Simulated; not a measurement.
The aim was a calculation of C2H6Si (SMILES C[Si]C), singlet, geometry from GFN2-xTB with PBE/def2-SVP.

The input:
Input:
```yaml
crystal:
  periodic: [false, false, false]
  atoms:
    - {symbol: Si, position_ang: [-0.25781853, 0.11561357, 0.69927516]}
    - {symbol: C, position_ang: [0.74714689, 1.26727629, -0.47256628]}
    - {symbol: H, position_ang: [0.92573921, 2.24312512, -0.02482989]}
    - {symbol: H, position_ang: [0.22513318, 1.43369211, -1.41547096]}
    - {symbol: H, position_ang: [1.72091760, 0.83786826, -0.71036843]}
    - {symbol: C, position_ang: [-0.40578857, -1.42035160, -0.45329187]}
    - {symbol: H, position_ang: [0.57448304, -1.79226401, -0.75330936]}
    - {symbol: H, position_ang: [-0.95623279, -1.18077588, -1.36366825]}
    - {symbol: H, position_ang: [-0.92873070, -2.24178365, 0.03294363]}
basis:
  gaussian:
    orbitals: def2-SVP
hamiltonian:
  xc: pbe
scf:
  occupations: {method: fixed}
```

It wrote (shortened):

```
Error: invalid value for `basis.gaussian`: such a run doesn't read scf.occupations; remove what it names
```

Q: What went wrong, and how is it mended?

A: A plane-wave key was typed in a Gaussian-basis run. The program stops before any SCF cycle: `Error: invalid value for 'basis.gaussian': such a run doesn't read scf.occupations; remove what it names`. Mend: drop it.
```diff
   xc: pbe
-scf:
-  occupations: {method: fixed}
```
The mended run converges to -368.84143 Eh.
